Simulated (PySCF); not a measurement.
C4H2ClF, SMILES C(/F)(=C/C#C)Cl. Heavy atoms are numbered as in [CH:1]#[C:2]/[CH:3]=[C:4](\[F:5])[Cl:6]. Hydrogens are named by the atom that carries them.

Coordinates come from a B3LYP-D3(BJ)/def2-SVP optimisation. The structure was generated by enumeration; whether it is a known compound was not checked.

The numbers are results of PBE/def2-TZVP run with PySCF, not measurements.

Atomic charges (e), one atom of each kind:

| atom | Mulliken | IAO | meta-Löwdin |
|---|---|---|---|
| C1 (CH) | ? | -0.22 | -0.20 |
| C2 | -0.01 | -0.02 | -0.03 |
| C3 (CH) | -0.33 | -0.24 | -0.20 |
| C4 | 0.26 | 0.26 | 0.27 |
| F5 | ? | -0.21 | -0.20 |
| Cl6 | -0.04 | 0.03 | 0.01 |
| H on C1 | ? | 0.21 | 0.18 |
| H on C3 | ? | 0.19 | 0.16 |

Question: What belongs in the gaps? (Estimate from the structure and the level; the computed values follow.)

Answer: 
- C1 (CH), Mulliken: -0.10
- F5, Mulliken: -0.10
- H on C1, Mulliken: 0.17
- H on C3, Mulliken: 0.15

Computed Mayer and Wiberg (Löwdin basis) orders of the bonds:
| bond | Mayer | Wiberg |
|---|---|---|
| C1–C2 | 2.59 | 2.87 |
| C2–C3 | 1.33 | 1.38 |
| C3–C4 | 1.73 | 1.89 |
| C4–F5 | 1.18 | 1.83 |
| C4–Cl6 | 1.18 | 1.77 |
